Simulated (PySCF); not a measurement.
Ranking problems on computed properties.

All species are isolated and taken at one optimised geometry, non-relativistic unless stated. Electronic properties by PySCF.

The conformers computed, where there is a choice (atom-mapped SMILES and torsion angles):
- `[CH2:1]=[C:2]([F:3])[CH2:4][SiH2:5][CH2:6][CH3:7]`: C1–C2–C4–Si5 98°, C2–C4–Si5–C6 52°, C4–Si5–C6–C7 178°
- `[CH3:1][CH:2]([CH3:3])[SiH2:4]/[CH:5]=[CH:6]/[F:7]`: C1–C2–Si4–C5 -63°, C2–Si4–C5–C6 103°
- `[CH3:1][CH2:2]/[CH:3]=[CH:4]\[CH2:5][SiH2:6][F:7]`: C1–C2–C3–C4 -115°, C3–C4–C5–Si6 93°, C4–C5–Si6–F7 -176°
- `[CH3:1][CH2:2]/[C:3](=[CH:4]/[SiH3:5])[CH2:6][F:7]`: C1–C2–C3–C4 106°, C2–C3–C6–F7 -170°
- `[CH3:1][CH2:2]/[C:3](=[CH:4]\[SiH3:5])[CH2:6][F:7]`: C1–C2–C3–C4 -93°, C2–C3–C6–F7 -174°
- `[CH3:1][CH2:2][C@H:3]1[CH2:4][Si@@H:5]([F:6])[CH2:7]1`: C1–C2–C3–C4 68°
- `[CH3:1][CH2:2][C@@:3]1([CH2:4][F:5])[CH2:6][SiH2:7]1`: C1–C2–C3–C4 -68°, C2–C3–C4–F5 -67°
- `[CH3:1][SiH:2]([CH3:3])/[CH:4]=[CH:5]/[CH2:6][F:7]`: C1–Si2–C4–C5 120°, C4–C5–C6–F7 0°
- `[CH3:1][CH2:2][C:3]1([F:4])[CH2:5][SiH2:6][CH2:7]1`: C1–C2–C3–F4 57°
- `[CH3:1]/[CH:2]=[C:3](\[F:4])[SiH2:5][CH2:6][CH3:7]`: C2–C3–Si5–C6 114°, C3–Si5–C6–C7 -56°

The conformers of `FC[C@H]1CC[SiH2]C1` aren't listed.

**Question.** Rank by dipole moment, lowest first (CAM-B3LYP/def2-SVPD at GFN2-xTB geometries).
A. `CC/C(=C/[SiH3])CF`
B. `CC/C=C\C[SiH2]F`
C. `C=C(F)C[SiH2]CC`
D. `CC(C)[SiH2]/C=C/F`
E. `CC/C(=C\[SiH3])CF`

**Answer.** C (1.09 D), D (1.59 D), B (1.85 D), E (2.19 D), A (2.83 D).

**Question.** By how much do the two ends of that ranking differ?

**Answer.** By 1.74 D, between `CC/C(=C/[SiH3])CF` and `C=C(F)C[SiH2]CC`.

**Question.** Rank by HOMO energy, highest first (CAM-B3LYP/def2-SVPD at GFN2-xTB geometries).
A. `CC(C)[SiH2]/C=C/F`
B. `FC[C@H]1CC[SiH2]C1`
C. `CC/C=C\C[SiH2]F`
D. `CC[C@@]1(CF)C[SiH2]1`
E. `CC[C@H]1C[Si@@H](F)C1`

**Answer.** D (-8.06 eV), C (-8.33 eV), A (-8.96 eV), E (-9.40 eV), B (-9.55 eV).

**Question.** By how much do the two ends of that ranking differ?

**Answer.** By 1.49 eV, between `CC[C@@]1(CF)C[SiH2]1` and `FC[C@H]1CC[SiH2]C1`.

**Question.** Rank by static isotropic polarisability, highest first (CAM-B3LYP/def2-SVPD at GFN2-xTB geometries).
A. `CC(C)[SiH2]/C=C/F`
B. `CC/C=C\C[SiH2]F`
C. `FC/C=C/[SiH](C)C`
D. `CC[C@H]1C[Si@@H](F)C1`
E. `FC[C@H]1CC[SiH2]C1`

**Answer.** C (90.0 au), A (87.9 au), B (86.2 au), E (83.4 au), D (81.6 au).

**Question.** Give the two extremes of that set as polarisability volumes in Å³.

**Answer.** `CC[C@H]1C[Si@@H](F)C1`: 12.10 Å³; `C[SiH](C)/C=C/CF`: 13.34 Å³.

**Question.** Rank by lowest triplet excitation (Tamm–Dancoff), lowest first (TDA CAM-B3LYP/def2-SVPD at GFN2-xTB geometries).
A. `CC[C@H]1C[Si@@H](F)C1`
B. `FC[C@H]1CC[SiH2]C1`
C. `CC[C@@]1(CF)C[SiH2]1`
D. `CC1([SiH2][C@H](C1)F)C`
E. `FC/C(CC)=C/[SiH3]`
F. `CCC1(F)C[SiH2]C1`

**Answer.** E (4.14 eV), C (4.81 eV), D (5.77 eV), F (6.61 eV), A (6.82 eV), B (7.31 eV).

**Question.** Rank by electronic spatial extent ⟨r²⟩ about the centre of nuclear charge, highest first (CAM-B3LYP/def2-SVPD at GFN2-xTB geometries).
A. `C/C=C(\F)[SiH2]CC`
B. `CC[C@H]1C[Si@@H](F)C1`
C. `CC1(C)C[C@H](F)[SiH2]1`
D. `CCC1(F)C[SiH2]C1`
E. `CC/C(=C\[SiH3])CF`
F. `CC([SiH2]/C=C/F)C`

**Answer.** F (1292 bohr²), A (1246 bohr²), E (1235 bohr²), B (1187 bohr²), D (1011 bohr²), C (988 bohr²).

**Question.** Give the two extremes of that set in Å².

**Answer.** `CC1(C)C[C@H](F)[SiH2]1`: 277 Å²; `CC(C)[SiH2]/C=C/F`: 362 Å².

**Question.** Rank by HOMO–LUMO gap, highest first (CAM-B3LYP/def2-SVPD at GFN2-xTB geometries).
A. `C[SiH](C)/C=C/CF`
B. `FC/C(=C/[SiH3])CC`
C. `CC/C=C\C[SiH2]F`
D. `C/C=C(\F)[SiH2]CC`
E. `CC(C)[SiH2]/C=C/F`

**Answer.** A (9.86 eV), E (9.72 eV), D (9.58 eV), B (9.37 eV), C (9.25 eV).

Time and hardware: 12 timed runs behind this (TDDFT CAM-B3LYP/def2-SVPD; inputs of 18 atoms) took 67 s to 2 min of wall time each (median 1.8 min), on one thread of Arm Neoverse N1 or Arm Neoverse V1. The hosts were shared with other jobs.
